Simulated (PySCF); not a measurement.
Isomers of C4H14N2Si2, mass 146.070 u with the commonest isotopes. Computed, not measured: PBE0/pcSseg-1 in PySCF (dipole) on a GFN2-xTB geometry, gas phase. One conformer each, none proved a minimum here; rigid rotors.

Question: Order these by rotational constant A, smallest first.
A. `[CH3:1][CH2:2][N:3]1[SiH2:4][CH2:5][NH:6][Si@H:7]1[CH3:8]` with C1–C2–N3–Si4 86°, C2–N3–Si4–C5 -179°, N3–Si4–C5–N6 -9°, Si4–C5–N6–Si7 23°, C5–N6–Si7–C8 -145°
B. `CC(C)(C)N1[SiH2]N[SiH2]1`
C. `[NH2:1][SiH2:2][SiH2:3][NH:4][CH:5]1[CH2:6][CH2:7][CH2:8]1` with H–N1–Si2–Si3 38° and 177°, N1–Si2–Si3–N4 80°, Si2–Si3–N4–C5 178°, Si3–N4–C5–C6 160°, N4–C5–C6–C7 134°, C5–C6–C7–C8 -12°, C6–C7–C8–C5 12°, N4–C5–C8–C7 -133°

Answer: A (1621 MHz), B (2213 MHz), C (3804 MHz).

Question: Order these by out-of-plane moment Σ m c² = (Ia + Ib − Ic)/2, largest first.
A. `[NH2:1][SiH2:2][SiH2:3][NH:4][CH:5]1[CH2:6][CH2:7][CH2:8]1` with H–N1–Si2–Si3 38° and 177°, N1–Si2–Si3–N4 80°, Si2–Si3–N4–C5 178°, Si3–N4–C5–C6 160°, N4–C5–C6–C7 134°, C5–C6–C7–C8 -12°, C6–C7–C8–C5 12°, N4–C5–C8–C7 -133°
B. `[CH3:1][CH2:2][N:3]1[SiH2:4][CH2:5][NH:6][Si@H:7]1[CH3:8]` with C1–C2–N3–Si4 86°, C2–N3–Si4–C5 -179°, N3–Si4–C5–N6 -9°, Si4–C5–N6–Si7 23°, C5–N6–Si7–C8 -145°
C. `CC(C)(C)N1[SiH2]N[SiH2]1`

Answer: C (60.81 u·Å²), A (41.33 u·Å²), B (40.47 u·Å²).

Question: Order these by rotational constant B, largest first.
A. `CC(C)(C)N1[SiH2]N[SiH2]1`
B. `[CH3:1][CH2:2][N:3]1[SiH2:4][CH2:5][NH:6][Si@H:7]1[CH3:8]` with C1–C2–N3–Si4 86°, C2–N3–Si4–C5 -179°, N3–Si4–C5–N6 -9°, Si4–C5–N6–Si7 23°, C5–N6–Si7–C8 -145°
C. `[NH2:1][SiH2:2][SiH2:3][NH:4][CH:5]1[CH2:6][CH2:7][CH2:8]1` with H–N1–Si2–Si3 38° and 177°, N1–Si2–Si3–N4 80°, Si2–Si3–N4–C5 178°, Si3–N4–C5–C6 160°, N4–C5–C6–C7 134°, C5–C6–C7–C8 -12°, C6–C7–C8–C5 12°, N4–C5–C8–C7 -133°

Answer: B (1419 MHz), A (1172 MHz), C (525.8 MHz).

| SMILES | point group | Ia (u·Å²) | Ib (u·Å²) | Ic (u·Å²) | κ | μa (D) | μb (D) | μc (D) |
| --- | --- | --- | --- | --- | --- | --- | --- | --- |
| CC(C)(C)N1[SiH2]N[SiH2]1 | Cs | 228.41 | 431.37 | 538.15 | -0.63 | 0.08 | 0.00 | 0.02 |
| CCN1[SiH2]CN[Si@H]1C | C1 | 311.83 | 356.22 | 587.11 | 0.47 | 0.42 | 0.23 | 0.17 |
| N[SiH2][SiH2]NC1CCC1 | C1 | 132.86 | 961.18 | 1011.38 | -0.98 | 0.13 | 0.55 | 0.12 |

Time and hardware: 3 timed runs behind this (PBE0/pcSseg-1 NMR shielding; inputs of 22 atoms) took 62 s to 2.2 min of wall time each, on one thread of various Arm Neoverse and Intel Xeon processors. The hosts were shared with other jobs.
